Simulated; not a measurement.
Reactions of `N[SiH2][SiH2]F`.

Isolated molecules relaxed with PBE0-D4/def2-TZVP; ΔE leaves out vibrations. CCSD(T)/CBS is the MP2 limit (def2-TZVPP, def2-QZVPP) plus CCSD(T) − MP2 in def2-TZVPP, frozen cores. This one scheme is used for every species, atoms too. Functionals use def2-TZVPP. Open shells (•) are unrestricted, without spin–orbit coupling. Spin–orbit coupling would lower the free atoms: a little for F, Si. def2 core potentials past Kr. For Sn outer-core shells are correlated without core-valence functions, so the limit isn't a true one: a few kJ/mol of doubt a bond, and 10 to 20 or more in all where bonds break to atoms. One conformer a species, not always the lowest.

```json
{"reaction": "`N[SiH2][SiH2]F` → `F[SiH3]` + `N[SiH]`", "r2SCAN-D4 (kcal/mol)": "37.5", "CCSD(T)/CBS(def2) (kcal/mol)": "33.6"}
{"reaction": "`N[SiH2][SiH2]F` + `[OH][SnH3]` → `N[SiH2][O][SnH3]` + `F[SiH3]`", "r2SCAN-D4 (kcal/mol)": "-33.1", "CCSD(T)/CBS(def2) (kcal/mol)": "-35.2"}
{"reaction": "`N[SiH2][SiH2]F` + `O[SiH2]O[SiH2]Cl` → `O[SiH2]O[SiH2]F` + `N[SiH2][SiH2]Cl`", "r2SCAN-D4 (kcal/mol)": "-4.0", "CCSD(T)/CBS(def2) (kcal/mol)": "-4.3"}
{"reaction": "`N[SiH2][SiH2]F` + HCl → `F[SiH2][SiH2]Cl` + NH₃", "r2SCAN-D4 (kcal/mol)": "-13.1", "CCSD(T)/CBS(def2) (kcal/mol)": "-12.8"}
{"reaction": "`N[SiH2][SiH2]F` → `N[SiH3]` + `F[SiH]`", "r2SCAN-D4 (kcal/mol)": "50.5", "CCSD(T)/CBS(def2) (kcal/mol)": "45.4"}
{"reaction": "`N[SiH2][SiH2]F` + `BCS` → `BCS[SiH2]F` + `N[SiH3]`", "r2SCAN-D4 (kcal/mol)": "-19.5", "CCSD(T)/CBS(def2) (kcal/mol)": "-19.8"}
{"reaction": "`N[SiH2][SiH2]F` + H₂O → `O[SiH2][SiH2]F` + NH₃", "r2SCAN-D4 (kcal/mol)": "-9.6", "CCSD(T)/CBS(def2) (kcal/mol)": "-9.0"}
{"reaction": "`N[SiH2][SiH2]F` + H₂S → `F[SiH2][SiH2]S` + NH₃", "r2SCAN-D4 (kcal/mol)": "-5.3", "CCSD(T)/CBS(def2) (kcal/mol)": "-4.5"}
{"reaction": "`N[SiH2][SiH2]F` → F• + 6 H• + N• + 2 Si•", "r2SCAN-D4 (kcal/mol)": "778.7", "CCSD(T)/CBS(def2) (kcal/mol)": "785.0"}
{"reaction": "`N[SiH2][SiH2]F` + `N[SiH2]S` → `N[SiH2]S[SiH2]F` + `N[SiH3]`", "r2SCAN-D4 (kcal/mol)": "-21.4", "CCSD(T)/CBS(def2) (kcal/mol)": "-21.6"}
```

Largest T1 diagnostic: 0.015, for `N[SiH]`.

Wall times of runs on species here (2 to 11 atoms): PBE0-D4/def2-TZVPP single point (21 runs), 0.2 to 5.5 s each on 2 to 4 threads; CCSD(T)/def2-TZVPP single point (21 runs), 0.25 s to 7.2 min each on 2 to 4 threads, plus one NVIDIA H100 GPU for 2 of the runs; PBE0-D4/def2-TZVP vibrational analysis (17 runs), 0.8 s to 3.3 min each on 2 to 4 threads; PBE0-D4/def2-TZVP relaxation (21 runs), 0.6 s to 2.5 min each on 2 to 4 threads. They ran on various AMD EPYC and Arm Neoverse processors (where recorded). Some hosts and some GPUs were shared, and the program was a development build.
